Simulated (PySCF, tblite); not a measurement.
Computed geometry: GFN2-xTB, gas phase. One conformer each, none proved a minimum here. Atom numbers follow the mapped SMILES.

Problem. Rank these C–C bonds from shortest to longest.
A. C5–C8 in `[F:1][C:2]([F:3])([F:4])[C:5]([F:6])([F:7])[CH2:8][SiH3:9]` with C2–C5–C8–Si9 180°
B. C8–C9 in `[CH3:1][N:2]([CH3:3])[P+:4]([CH3:5])([CH3:6])[CH:7]1[CH2:8][CH2:9]1` (charge +1) with C1–N2–P4–C5 49°, N2–P4–C7–C8 -78°
C. C1–C2 in `[CH2:1]=[CH:2][SiH:3]([CH:4]=[CH2:5])[N-:6][SiH3:7]` (charge -1) with C1–C2–Si3–C4 146°, C2–Si3–C4–C5 -30°, C2–Si3–N6–Si7 62°
D. C1–C2 in `[CH3:1][C@@H:2]([Cl:3])[CH2:4][SiH:5]1[SiH2:6][SiH2:7][SiH2:8]1` with C1–C2–C4–Si5 -174°, C2–C4–Si5–Si6 -25°

Solution. C (1.320 Å), B (1.489 Å), A (1.502 Å), D (1.519 Å).

- 1.320 Å: drawn double, terminal =CH2 carbon to alkene CH carbon
- 1.489 Å: drawn single, both ends three-membered-ring carbon, in a 3-membered ring
- 1.502 Å: drawn single, CF2 carbon to sp3 carbon bound to silicon
- 1.519 Å: drawn single, methyl carbon to sp3 C–Cl carbon

Problem. Order these C–C–Si angles, narrowest first.
A. C2–C4–Si5 in `[CH3:1][C@@H:2]([Cl:3])[CH2:4][SiH:5]1[SiH2:6][SiH2:7][SiH2:8]1` with C1–C2–C4–Si5 -174°, C2–C4–Si5–Si6 -25°
B. C5–C8–Si9 in `[F:1][C:2]([F:3])([F:4])[C:5]([F:6])([F:7])[CH2:8][SiH3:9]` with C2–C5–C8–Si9 180°
C. Si3–C4–C5 in `[CH2:1]=[CH:2][SiH:3]([CH:4]=[CH2:5])[N-:6][SiH3:7]` (charge -1) with C1–C2–Si3–C4 146°, C2–Si3–C4–C5 -30°, C2–Si3–N6–Si7 62°

Solution. B (110.8°), A (113.5°), C (125.3°).

Timing: 3 of the runs behind this (inputs of 14 to 26 atoms) needed 1.8 to 28 s of wall time each, on one thread of Arm Neoverse N1 or Intel Xeon Platinum 8488C (where recorded). Some hosts were shared with other jobs, which can slow a run.
